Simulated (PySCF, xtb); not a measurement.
Al(F)(Cl)2(OH2) (AlCl2FH2O), SMILES O.[F][Al]([Cl])[Cl] (of its parts, which are bonded in the computed structure), neutral, multiplicity 1.

GFN2-xTB in xtb at its own geometry gives an orbital gap of 6.99 eV and a dipole moment of 5.60 D.

Geometry optimised at B3LYP-D3(BJ)/def2-SVP. The structure was generated by enumeration; whether it is a known compound was not checked.

Question: What does PBE/def2-TZVP (PySCF) give? (Estimate from the structure and the level; the computed values follow.)

Answer: gap 5.67 eV (levels -7.42 and -1.76 eV), dipole 4.95 D.
